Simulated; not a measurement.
CH3BClFO can be A, `OB(Cl)CF`, or B, `OBC(F)Cl`.

Computed with an electronic-structure code on PBE0-D4/def2-TZVP structures; ΔE is electronic, products minus reactants. CCSD(T)/CBS is the MP2 limit (def2-TZVPP, def2-QZVPP) plus CCSD(T) − MP2 in def2-TZVPP, frozen cores. DFT in def2-TZVPP. B3LYP here is the variant with VWN-RPA as its local correlation; programs differ in this. One conformer a species, not always the lowest.

Task: Which is lower in electronic energy at CCSD(T)/CBS, and by how much? (Best estimate.)

Result: The calculation gave: A, by 30.3 kcal/mol.

Task: Give E(B) − E(A) in kcal/mol with B3LYP-D4, PBE0-D4, HF/def2-TZVPP, MP2/def2-TZVPP, BLYP-D4, LDA (SPW92), CCSD/def2-TZVPP. (An estimate is asked.)

Result: The calculation gave: B3LYP-D4 29.8, PBE0-D4 30.7, HF/def2-TZVPP 32.1, MP2/def2-TZVPP 31.5, BLYP-D4 28.5, LDA (SPW92) 29.4, CCSD/def2-TZVPP 31.1. None reverses the order clearly.

Task: Does the order hold for the free energy at 298.15 K (harmonic terms from PBE0-D4)? (An estimate is asked.)

Result: Computed: Yes: G(B) − G(A) = +29.8 kcal/mol, for one conformer each.

Largest T1 diagnostic: 0.013.

Leaving LDA and LC-ωPBE aside and taking each functional with its dispersion term where it has one, the values, not all of them listed here, spread over 4.1 kcal/mol, from BLYP-D4 to B97M-V. From r2SCAN to r2SCAN0 (25 % exact exchange), in def2-TZVPP and without D4, E(B) − E(A) moves by +0.9 kcal/mol.

Wall-clock times of runs on species here (8 atoms): BLYP-D4/def2-TZVPP single point (2 runs), 2.2 to 2.7 s each; B3LYP-D4/def2-TZVPP single point (2 runs), 4.6 to 5.5 s each; MP2/def2-QZVPP single point (2 runs), 19 to 22 s each; PBE0-D4/def2-TZVP vibrational analysis (2 runs), 2 to 2.3 min each. They ran on 2 threads of Arm Neoverse V1 or Arm Neoverse V2. The hosts were shared with other jobs. The program was a development build.
